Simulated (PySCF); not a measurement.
In(H)(Me)2(OH2) (C2H9InO), SMILES O.[CH3][InH][CH3] (of its parts, which are bonded in the computed structure), neutral, multiplicity 1.

Geometry: B3LYP-D3(BJ)/def2-SVP. The structure was generated by enumeration; whether it is a known compound was not checked. The def2 effective core potentials stand for the cores of In; spin–orbit coupling is left out.

Two levels are set side by side: PBE/def2-TZVP (PySCF) and CAM-B3LYP/def2-TZVP (PySCF). Same geometry, gas phase. Differences are taken from unrounded values.

| quantity | CAM-B3LYP |
|---|---|
| orbital gap (eV) | 8.21 |
| highest occupied level (eV) | -8.05 |
| lowest empty level (eV) | 0.16 |
| dipole moment (D) | 3.11 |
| mean polarisability (bohr³) | 72.4 |

### Question
What does PBE give, and how far is it from CAM-B3LYP? (An estimate is asked for; the answer gives what the named calculation found.)

### Answer

```tsv
quantity	PBE	PBE minus CAM-B3LYP
orbital gap (eV)	4.24	-3.96
highest occupied level (eV)	-5.60	2.44
lowest empty level (eV)	-1.36	-1.52
dipole moment (D)	3.07	-0.04
mean polarisability (bohr³)	76.3	3.9
```

PBE's occupied levels lie high since its potential decays too fast outside the molecule; exact exchange lowers them and widens the gap. PBE's more diffuse valence density responds more strongly to a field. Differences between two approximate levels are no errors against the true value.

Rough cost on one machine, each run with all the roots and properties that it gave: CAM-B3LYP against PBE within a factor of 2.
